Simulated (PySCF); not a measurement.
Energy profile

The step: CH₃FSi ([CH3][Si][F]) + HF → SiF₂ + CH₄; bonds formed: Si1–F4, C2–H3; bonds broken: Si1–C2, H3–F4 (atoms numbered as in the saddle structure below).

```xyz
8
angstrom
Si -0.7339 1.2317 -0.0547
C 0.7759 -0.1628 0.0734
H -0.5712 -0.5091 0.5855
F -1.5975 -0.2973 0.8781
F -1.2966 0.7542 -1.4955
H 1.2048 0.1108 -0.8962
H 0.7597 -1.2665 0.0411
H 1.4587 0.1389 0.8682
```

Electronic energies by CCSD(T) at an estimated basis limit (MP2 extrapolated from triple and quadruple zeta, plus CCSD(T) − MP2 in triple zeta), on PBE0-D4/def2-TZVP structures; CH₄F₂Si, singlet; no counterpoise correction. Program: PySCF 2.14 with density fitting (its default auxiliary sets; JK sets also for MP2 and CCSD(T)). Basis: def2-TZVPP and def2-QZVPP. Cores are frozen in the correlated methods. Extrapolation: Hartree–Fock as exp(−7.88 √X), correlation as X^−2.97.

**Question.** Give the profile in kcal/mol, counted from the separated reactants. (Judge from chemistry; the value comes from the calculation.)

**Answer.** The calculation gives:
```json
{"point": "separated: CH₃FSi (linked as [CH3][Si][F]; Si1, C2, F5, H6, H7, H8; singlet) + HF (H3, F4; singlet)", "kcal/mol": "0.00"}
{"point": "start structure", "kcal/mol": "-4.15"}
{"point": "saddle", "kcal/mol": "9.66"}
{"point": "end structure", "kcal/mol": "-49.23"}
{"point": "separated: SiF₂ (linked as [F][Si][F]; Si1, F4, F5; singlet) + CH₄ (C2, H3, H6, H7, H8; singlet)", "kcal/mol": "-47.96"}
```

No T1 diagnostic of these runs exceeds 0.015. The restricted Hartree–Fock reference is unstable towards an unrestricted one at one or more of these structures.

For scale, one of the runs: CCSD(T)/def2-TZVPP, 191 basis functions, launched by `OMP_NUM_THREADS=4 python run.py`. The run took 4.5 min on 4 CPU threads of an Intel Xeon Platinum 8375C (shared host), with 2.4 GiB of host memory at its peak.
